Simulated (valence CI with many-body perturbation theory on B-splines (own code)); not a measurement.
# E1 line list for Sg C

Computed by valence CI with perturbative core correlation (CI+MBPT): five valence electrons over a frozen Dirac-Fock core [He], a basis of 11 s, 11 p, 10 d, 8 f, 5 g, 2 h functions for each j, with the one-electron correlation potential Σ1 (screened to all orders), the two-electron term Σ2, the three-electron term Σ3, Breit, model QED; selected single and double excitations, second order for the rest, scaled by the run's own slope (own B-spline code, finite nucleus).

No measured spectrum was set against this ion. As an estimate, large intervals hold to a few tenths of a per cent, small ones and those within an open d or f shell to about a per cent. Among the levels kept, up to 5700 cm⁻¹ of a level comes from second order outside the variational space, and about a tenth of that is noise between levels of different J, which matters for small intervals.

Lines 101 to 150 of 599 in falling wavelength, among levels below 266060 × 10³ cm⁻¹, chosen from the strongest by gf and those to the six lowest levels. Wavelengths and rates use the calculated energies. Electric multipoles are in the length gauge, E1 and E2 with the static RPA response of the core. Weak lines are less certain than strong ones. Lines between different terms over intervals too small for the method are left out, as are lines whose strength nearly cancels.

Levels are named by their leading jj configuration (3d3/2^4 stands for four electrons in 3d with j = 3/2), which in mixed levels can hold well under half, so a name can repeat and another be missing. Letters in brackets count levels of one name in rising energy.

```tsv
λ vac (Å)	Upper	Lower	A (s⁻¹)	log gf	Branch %
18.94	(2s 2p1/2^2 2p3/2 3d5/2) J=9/2	(2s 2p1/2^2 2p3/2 3p3/2) J=7/2	1.03e+12	-0.26	36.8
18.92	(2s^2 2p1/2 2p3/2 3d5/2) J=7/2 [a]	(2s^2 2p1/2 2p3/2 3p3/2) J=7/2	3.62e+10	-1.81	0.0
18.90	(2s^2 2p1/2^2 3d5/2) J=5/2	(2s^2 2p1/2^2 3p3/2) J=3/2	1.13e+12	-0.44	0.0
18.72	(2s 2p1/2^2 2p3/2 3d5/2) J=3/2 [a]	(2s 2p1/2^2 2p3/2 3p3/2) J=5/2 [a]	1.08e+11	-1.64	0.0
18.71	(2s 2p1/2^2 2p3/2 3p3/2) J=1/2 [b]	(2s^2 2p1/2 2p3/2 3p3/2) J=1/2 [b]	4.34e+11	-1.34	0.0
18.68	(2s^2 2p1/2 2p3/2 3d5/2) J=7/2 [a]	(2s^2 2p1/2 2p3/2 3p3/2) J=5/2 [a]	1.21e+12	-0.30	1.3
18.64	(2s^2 2p1/2 2p3/2 3d5/2) J=9/2	(2s^2 2p1/2 2p3/2 3p3/2) J=7/2	1.17e+12	-0.21	35.8
18.59	(2s 2p1/2^2 2p3/2 3p3/2) J=5/2 [b]	(2s^2 2p1/2 2p3/2 3p3/2) J=5/2 [b]	1.26e+11	-1.41	0.0
18.54	(2s 2p1/2^2 2p3/2 3d5/2) J=5/2 [b]	(2s^2 2p1/2 2p3/2 3d5/2) J=3/2 [b]	5.50e+10	-1.77	0.0
18.52	(2s 2p1/2^2 2p3/2 3d3/2) J=3/2 [b]	(2s^2 2p1/2 2p3/2 3d3/2) J=3/2 [b]	4.15e+10	-2.07	0.0
18.48	(2s 2p1/2^2 2p3/2 3d5/2) J=5/2 [a]	(2s 2p1/2^2 2p3/2 3p3/2) J=3/2 [a]	6.55e+11	-0.70	0.0
18.45	(2s 2p1/2^2 2p3/2 3d3/2) J=1/2 [b]	(2s^2 2p1/2 2p3/2 3d3/2) J=1/2 [b]	6.44e+10	-2.18	0.0
18.45	(2s 2p1/2^2 2p3/2 3p3/2) J=5/2 [b]	(2s^2 2p1/2 2p3/2 3p3/2) J=3/2 [b]	3.24e+11	-1.00	0.0
18.39	(2s 2p1/2^2 2p3/2 3d5/2) J=5/2 [b]	(2s 2p1/2^2 2p3/2 3p3/2) J=5/2 [b]	2.07e+11	-1.20	0.0
18.38	(2p1/2 2p3/2^4) J=1/2	(2s 2p3/2^4) J=1/2	1.46e+11	-1.83	0.0
18.36	(2s^2 2p1/2 2p3/2 3d5/2) J=1/2	(2s^2 2p1/2 2p3/2 3p3/2) J=3/2 [b]	6.21e+10	-2.20	0.0
18.33	(2s 2p1/2^2 2p3/2 3d5/2) J=7/2 [b]	(2s^2 2p1/2 2p3/2 3d5/2) J=5/2 [b]	2.25e+11	-1.04	0.0
18.32	(2s^2 2p1/2 2p3/2 3d5/2) J=3/2 [a]	(2s^2 2p1/2 2p3/2 3p3/2) J=3/2 [a]	4.14e+10	-2.08	0.0
18.29	(2s 2p1/2^2 2p3/2 3d5/2) J=3/2 [b]	(2s^2 2p1/2 2p3/2 3d5/2) J=1/2	6.95e+10	-1.86	0.0
18.27	(2s 2p1/2^2 2p3/2 3d3/2) J=5/2 [b]	(2s^2 2p1/2 2p3/2 3d3/2) J=5/2 [b]	3.19e+10	-2.02	0.0
18.24	(2s^2 2p1/2 2p3/2 3d5/2) J=5/2 [a]	(2s^2 2p1/2 2p3/2 3p3/2) J=3/2 [a]	8.11e+11	-0.61	0.0
18.24	(2s 2p1/2^2 2p3/2 3d5/2) J=1/2	(2s 2p1/2^2 2p3/2 3p3/2) J=1/2 [a]	9.29e+11	-1.03	0.0
18.23	(2s^2 2p1/2 2p3/2 3d5/2) J=3/2 [a]	(2s^2 2p1/2 2p3/2 3p3/2) J=1/2 [a]	6.88e+11	-0.86	0.0
18.23	(2p1/2^2 2p3/2^3) J=3/2	(2s 2p1/2 2p3/2^3) J=1/2	5.70e+10	-1.95	0.0
18.19	(2p1/2^2 2p3/2^3) J=3/2	(2s 2p1/2 2p3/2^3) J=3/2 [b]	8.36e+10	-1.78	0.0
18.18	(2s 2p1/2^2 2p3/2^2) J=1/2	(2s^2 2p1/2 2p3/2^2) J=1/2	1.44e+11	-1.84	0.0
18.11	(2s 2p1/2^2 2p3/2^2) J=3/2	(2s^2 2p1/2 2p3/2^2) J=1/2	4.87e+06	-6.02	0.0
18.04	(2s^2 2p1/2 2p3/2 3d5/2) J=5/2 [a]	(2s^2 2p1/2 2p3/2 3p3/2) J=5/2 [a]	4.72e+10	-1.86	0.0
18.02	(2s 2p1/2^2 2p3/2 3d5/2) J=5/2 [b]	(2s^2 2p1/2 2p3/2 3d5/2) J=7/2 [b]	9.09e+10	-1.58	0.0
17.93	(2s 2p1/2^2 2p3/2 3d5/2) J=3/2 [a]	(2s 2p1/2^2 2p3/2 3p3/2) J=3/2 [a]	7.09e+11	-0.86	0.0
17.92	(2s 2p1/2 2p3/2^3) J=3/2 [b]	(2s^2 2p3/2^3) J=3/2	6.25e+10	-1.92	0.0
17.89	(2s 2p1/2^2 2p3/2 3s) J=1/2	(2s^2 2p1/2 2p3/2 3s) J=3/2 [b]	9.99e+10	-2.02	0.0
17.89	(2s 2p1/2^2 2p3/2 3d5/2) J=5/2 [a]	(2s 2p1/2^2 2p3/2 3p3/2) J=7/2	3.96e+10	-1.94	0.0
17.88	(2s 2p1/2 2p3/2^3) J=1/2	(2s^2 2p3/2^3) J=3/2	8.35e+10	-2.10	0.0
17.84	(2s 2p1/2^2 2p3/2 3p3/2) J=3/2 [b]	(2s^2 2p1/2 2p3/2 3p3/2) J=5/2 [b]	1.64e+11	-1.50	0.0
17.78	(2s 2p1/2^2 2p3/2 3d5/2) J=7/2 [a]	(2s 2p1/2^2 2p3/2 3p3/2) J=7/2	2.94e+11	-0.95	0.0
17.75	(2s 2p1/2^2 2p3/2 3d3/2) J=5/2 [b]	(2s^2 2p1/2 2p3/2 3d3/2) J=7/2	1.07e+11	-1.52	0.0
17.71	(2s 2p1/2^2 2p3/2 3p3/2) J=3/2 [b]	(2s^2 2p1/2 2p3/2 3p3/2) J=3/2 [b]	9.63e+10	-1.74	0.0
17.69	(2s^2 2p1/2 2p3/2 3d5/2) J=5/2 [b]	(2s^2 2p1/2 2p3/2 3p3/2) J=5/2 [a]	7.72e+10	-1.66	0.0
17.62	(2s^2 2p1/2 2p3/2 3d5/2) J=7/2 [b]	(2s^2 2p1/2 2p3/2 3p3/2) J=7/2	2.81e+11	-0.98	0.0
17.61	(2s 2p1/2^2 2p3/2 3d5/2) J=7/2 [b]	(2s^2 2p1/2 2p3/2 3d5/2) J=9/2	1.02e+11	-1.42	0.0
17.48	(2s 2p1/2^2 2p3/2 3d3/2) J=3/2 [b]	(2s^2 2p1/2 2p3/2 3d3/2) J=5/2 [a]	7.35e+10	-1.87	0.0
17.38	(2s 2p1/2^2 2p3/2 3d5/2) J=7/2 [b]	(2s^2 2p1/2 2p3/2 3d5/2) J=7/2 [a]	3.01e+10	-1.96	0.0
17.35	(2s 2p1/2^2 2p3/2 3p1/2) J=3/2 [b]	(2s^2 2p1/2 2p3/2 3p1/2) J=5/2	1.39e+11	-1.60	0.0
17.27	(2s 2p1/2^2 2p3/2 3p3/2) J=5/2 [b]	(2s^2 2p1/2 2p3/2 3p3/2) J=7/2	1.26e+11	-1.47	0.0
17.23	(2s 2p1/2^2 2p3/2 3d5/2) J=3/2 [b]	(2s^2 2p1/2 2p3/2 3d5/2) J=5/2 [a]	4.07e+10	-2.14	0.0
17.20	(2s 2p1/2^2 2p3/2 3d5/2) J=1/2	(2s 2p1/2^2 2p3/2 3p3/2) J=3/2 [a]	2.98e+11	-1.58	0.0
17.19	(2s 2p1/2^2 2p3/2 3p1/2) J=1/2	(2s^2 2p1/2 2p3/2 3p1/2) J=3/2 [a]	7.73e+10	-2.16	0.0
17.18	(2s^2 2p1/2 2p3/2 3d5/2) J=1/2	(2s^2 2p1/2 2p3/2 3p3/2) J=3/2 [a]	8.11e+10	-2.14	0.0
17.12	(2s^2 2p1/2 2p3/2 3d5/2) J=3/2 [b]	(2s^2 2p1/2 2p3/2 3p3/2) J=3/2 [a]	5.46e+11	-1.02	0.0
```

Task: How does gf follow from A for the line at 17.93 Å?

Result: gf = 1.4992 × (2J+1)_upper × A / σ², with σ = 5576641 cm⁻¹ and 2J+1 = 4: gf = 0.137.

Cost: a run of the calculation behind this took 95 s of wall time on one thread of Arm Neoverse V1. The host was shared with other jobs, which can slow a run.
